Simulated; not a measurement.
Reaction (formal exchange of groups at the Si–C bond): `O[SiH2]/C=[CH]\[GeH2][OH]` + `OCO` → `O[SiH2]C(O)O` + `C=[CH][GeH2][OH]`

Calculated with an electronic-structure code (gas phase, PBE0-D4/def2-TZVP geometries, no zero-point term in ΔE). CCSD(T)/CBS adds triple-zeta CCSD(T) − MP2 to the extrapolated MP2 energy (def2 sets, frozen cores). This one scheme is used for every species. Functionals use def2-TZVPP. B3LYP here is the variant with VWN-RPA as its local correlation; programs differ in this. For Ge outer-core shells are correlated without core-valence functions, which leaves a few kJ/mol of doubt a bond. Scalar relativity is left out up to krypton. One conformer a species, not always the lowest.

Question: Is it downhill or uphill in electronic energy at CCSD(T)/CBS, and by how much? (Best estimate.)

Answer: Computed: Uphill: ΔE = +26.3 kJ/mol.

Question: What do these levels give: ωB97X-V, PBE0, B3LYP, HF/def2-TZVPP, HF/CBS(def2), CCSD/CBS(def2)? (An estimate is asked.)

Answer: the program gave: ωB97X-V 23.1, PBE0 23.8, B3LYP 21.1, HF/def2-TZVPP 26.5, HF/CBS(def2) 26.5, CCSD/CBS(def2) 26.4 kJ/mol.

Largest T1 diagnostic among the species: 0.012.

The D4 term adds +4.7 kJ/mol with B3LYP and +2.7 kJ/mol with PBE0; it sums over pairs of atoms, weighted by their polarisabilities, and B3LYP, whose exchange is more repulsive, gets the larger term. From PBE to PBE0 (25 % exact exchange), in def2-TZVPP and without D4, ΔE moves by +3.5 kJ/mol.

Wall times of runs on species here (7 to 14 atoms): PBE0-D4/def2-TZVPP single point (4 runs), 1 to 2.5 s each on 2 to 4 threads, plus one NVIDIA H100 GPU for one of the runs; CCSD(T)/def2-TZVPP single point (4 runs), 6 s to 2.4 min each on 2 to 4 threads, plus one NVIDIA H100 GPU for one of the runs. They ran on AMD EPYC 7R13 or Arm Neoverse V2. The hosts and some GPUs were shared with other jobs. The program was a development build.
